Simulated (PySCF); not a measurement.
Geometry (Å), atoms numbered from 1 in this order:
```xyz
15

Ni   -0.2376   -0.4102   -0.2056
As   -0.1939   -0.5130    2.0514
H     0.4776   -1.6732    2.7718
H    -1.4818   -0.6075    2.8564
H     0.4216    0.5466    2.9598
As    1.9076   -0.2583   -0.8974
H     2.8875    0.8492   -0.5226
H     2.2469   -0.2044   -2.3798
H     2.8929   -1.3780   -0.5949
As   -1.2940    1.5133   -0.7476
H    -2.7491    1.7353   -0.3621
H    -1.5034    1.8931   -2.2064
H    -0.8576    2.9151   -0.3340
C    -1.0206   -1.7877   -0.9275
O    -1.5287   -2.6962   -1.4175
```

Geometry: PBE0-D3(BJ)/def2-SVP; GIAO absolute shieldings from PySCF 2.14, gas phase, non-relativistic, averaged over equivalent atoms.

At PBE0/pcSseg-1 (pcSseg-2 on Ni) (275 basis functions, 2.3 min wall time on 1 thread of an Arm Neoverse V1, shared host):
| atoms | σ (ppm) |
| --- | --- |
| Ni1 | -1638.2 |
| As2/As6/As10 | 1710.1 |
| H3/H4/H5/H7/H8/H9/H11/H12/H13 | 27.61 |
| C14 | -23.2 |
| O15 | -53.6 |

Q: Estimate the result of repeating the calculation with PBE/pcSseg-1 (pcSseg-2 on Ni).

A: 
```json
{"atoms": "Ni1", "σ at PBE/pcSseg-1 (pcSseg-2 on Ni)": "-1499.2", "change": "+139.0"}
{"atoms": "As2/As6/As10", "σ at PBE/pcSseg-1 (pcSseg-2 on Ni)": "1661.8", "change": "-48.3"}
{"atoms": "H3/H4/H5/H7/H8/H9/H11/H12/H13", "σ at PBE/pcSseg-1 (pcSseg-2 on Ni)": "27.31", "change": "-0.30"}
{"atoms": "C14", "σ at PBE/pcSseg-1 (pcSseg-2 on Ni)": "-17.3", "change": "+5.9"}
{"atoms": "O15", "σ at PBE/pcSseg-1 (pcSseg-2 on Ni)": "-49.6", "change": "+4.0"}
```

The largest change is at Ni1 (Ni bonded to C, 3 As). Cost: 275 basis functions, 3.4 min wall time on 1 thread of an Arm Neoverse V1, shared host.

Relativistic effects, spin–orbit coupling among them, are left out; they matter for As and for the light atoms bonded to it.
